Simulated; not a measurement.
# One elementary step

Start structure (CH$_{4}$BBrFN, closed shell), relaxed at PBE0-D4/def2-TZVP:

B1  (0.023, -1.301, -0.243)
Br2  (1.081, -2.653, -1.134)
N3  (0.421, 0.025, -0.255)
C4  (-0.282, 1.123, 0.372)
H5  (1.270, 0.266, -0.737)
F6  (-1.088, -1.688, 0.374)
H7  (0.338, 1.610, 1.129)
H8  (-1.180, 0.745, 0.859)
H9  (-0.583, 1.873, -0.364)
(Å)

The step: CH₄BBrFN ([CH3][NH][B]([F])[Br]) → CH₃BFN ([CH3][N][B][F]) + HBr; bonds formed: Br2–H5; bonds broken: B1–Br2, N3–H5. Basis: def2-TZVPP and def2-QZVPP; cores frozen in the correlated methods. Filled d shells of the heavier atoms are correlated. The def2 sets are not built for correlating such inner shells, so the correlated values are less sure here. Extrapolation: Hartree–Fock as exp(−7.88 √X), correlation as X^−2.97. Energies below are by CCSD(T) at an estimated basis limit (MP2 extrapolated from triple and quadruple zeta, plus CCSD(T) − MP2 in triple zeta).

Problem. What are the electronic barrier and the energy of the step, from the start structure to the end structure? (Judge from chemistry; the value comes from the calculation.)

Solution. Computed: Barrier 3.096 eV; step energy 2.595 eV (uphill); reverse barrier, their difference, 0.500 eV. Barrier and step energy count from the start structure, the reverse barrier from the end structure.

The saddle point: One imaginary mode of 921i cm⁻¹.
```json
{"pair": "Br2–H5", "start (Å)": "2.95", "saddle (Å)": "1.69", "end (Å)": "1.45"}
{"pair": "B1–Br2", "start (Å)": "1.93", "saddle (Å)": "2.92", "end (Å)": "3.80"}
{"pair": "N3–H5", "start (Å)": "1.01", "saddle (Å)": "1.31", "end (Å)": "2.01"}
```

Zero-point energy (harmonic, PBE0-D4): ZPE is 1.727 eV at the start and 1.492 eV at the saddle, so the barrier goes from 3.096 to 2.861 eV.

First-order rate constant out of the start structure at 298 K by transition-state theory, with harmonic vibrational free energies alone and no tunnelling: ΔA‡ = 2.823 eV, so k = (kB T/h) exp(−ΔA‡/kB T) ≈ 10^-35 s⁻¹ (an order of magnitude at best: rotation, the number of equivalent paths and anharmonicity are left out).

T1 diagnostic: at most 0.012.

Labels in which every atom is bracketed show which atoms are joined, not bond orders.

For scale, one of the runs: CCSD(T)/def2-TZVPP, 228 basis functions, launched by `dft run in.yaml --threads 8 --pin off --events-out ev --progress --plain --max-ram 19148MiB`. Time: 47 s of wall clock on 8 CPU threads of an Intel Xeon Platinum 8488C; the host was shared. Peak host memory: 4.3 GiB.
